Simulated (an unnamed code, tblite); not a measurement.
Species of one formula, C10H10Br4N2Ti (singlet), each relaxed with r2SCAN-D4/def2-SVP in the unnamed code.

The xTB rows come from tblite. Correlated methods freeze 53 core orbitals; core or outer-core shells of Br, Ti are correlated, in sets that lack core-valence functions. Single mean-field runs in def2-TZVP are fitted with def2-universal-jkfit.

Run but left out: HF/STO-3G, BHLYP-D4/def2-TZVP (A: restricted singlet, unstable in another Hartree–Fock run and untested here); HF/def2-SVP, MP2/def2-SVP (A: restricted singlet, unstable towards broken spin symmetry).

A: The restricted singlet is unstable towards broken spin symmetry in Hartree–Fock (as tested in another run); at PBE-D4/def2-TZVP, r2SCAN-D4/def2-TZVP, PBE0-D4/def2-SVP, PBE0-D4/def2-TZVP this wasn't settled. B: The restricted singlet is unstable towards broken spin symmetry in Hartree–Fock (as tested in another run); at PBE-D4/def2-TZVP, r2SCAN-D4/def2-TZVP, PBE0-D4/def2-SVP, PBE0-D4/def2-TZVP this wasn't settled.

Other spin states weren't relaxed.

A: trans-Ti(py)2Br4 (C₁₀H₁₀Br₄N₂Ti)

B: cis-Ti(py)2Br4 (C10H10Br4N2Ti)

Q: Estimate which lies lowest at each level, and how far above it the others are (kcal/mol).

A: 
```csv
level,A,B
GFN1-xTB,6.4,0.0
GFN2-xTB,0.0,3.4
PBE-D4/def2-SVP,1.2,0.0
PBE-D4/def2-TZVP,0.8,0.0
r2SCAN-D4/def2-TZVP,0.9,0.0
PBE0-D4/def2-SVP,0.5,0.0
PBE0-D4/def2-TZVP,0.3,0.0
RPA@PBE/def2-SVP,0.0,0.7
```
Point groups (tolerance 0.1 Å): A not assigned, B not assigned. A and B have the same bonds, so they are conformers or stereoisomers.

Cost (inputs of 27 atoms), wall time on AMD EPYC 7R13, for example: PBE-D4/def2-TZVP single point in the unnamed code (2 runs), 18 to 23 s each on one NVIDIA H100 GPU, with 2 threads. Each time covers all that its run computed. The hosts and some GPUs were shared, so the times are rough. The unnamed code was a development build.
